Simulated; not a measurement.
Valence configurations of Mc I (all share [Rn]). Method: scalar-relativistic Kohn-Sham, PBE, spin-polarised, spherical densities, finite nucleus; open shells are filled with parallel spins first (spin-orbit coupling, left out, can overturn this in heavy ions); Fermi nuclear charge, rms radius 6.1 fm (estimated from 0.836 A^(1/3) + 0.57 fm); computed with a radial shooting solver on a logarithmic mesh with Libxc functionals. Energies are relative to 5f14 6d10 7s2 7p3; eigenvalues in eV for spin up.

valence,E (eV),moment (Bohr magnetons),e(5f),e(6d),e(7p),e(7s)
5f14 6d10 7s2 7p3,0.000,3,-111.74,-21.668,-4.790,-18.758
5f14 6d9 7s2 7p4,19.124,3,-116.57,-25.392,-5.642,-21.031
5f14 6d9.5 7s1 7p4.5,24.491,3,-116.50,-25.687,-5.975,-21.539
5f14 6d9 7s1 7p5,34.731,3,-118.85,-27.464,-6.349,-22.588
5f14 6d8 7s2 7p5,40.101,3,-121.31,-28.975,-6.391,-23.140
5f13.5 6d10 7s2 7p3.5,55.571,3,-118.00,-24.101,-5.234,-20.020
5f13.5 6d10 7p5.5,87.646,1,-122.54,-27.897,-6.315,-
5f13.5 6d8 7s2 7p5.5,99.100,3,-127.55,-31.343,-6.742,-24.268
5f13 6d10 7s2 7p4,113.70,3,-124.27,-26.526,-5.643,-21.240
5f13 6d9 7s2 7p5,136.27,3,-129.07,-30.174,-6.392,-23.368

A standard periodic table (an extrapolation for this element) lists [Rn] 5f14 6d10 7s2 7p3 as the ground configuration; this level of theory agrees among the configurations tried. The energies are those of spherical high-spin densities, not of single terms.

Cost: 10 timed runs behind this needed 0.52 to 0.57 s of wall time each (median 0.54 s), on one thread (processor not recorded).
